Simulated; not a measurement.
Species: C$_{3}$H$_{2}$, SMILES `[C]=C=C` (charge 0, multiplicity 1).

**Question.** Give a relaxed geometry from B3LYP-D3(BJ)/def2-TZVP run with an electronic-structure code.

**Answer.** This is not unique; one that fits is the end point of this relaxation (other conformers can exist; outside a Z-matrix the atoms follow the SMILES, hydrogens last).
Cartesian coordinates (Å) in one orientation:
```xyz
5

C      2.025    -0.005     0.726
C      0.758    -0.003     0.542
C     -0.548    -0.002     0.351
H     -1.094     0.916     0.146
H     -1.132    -0.918     0.390
```
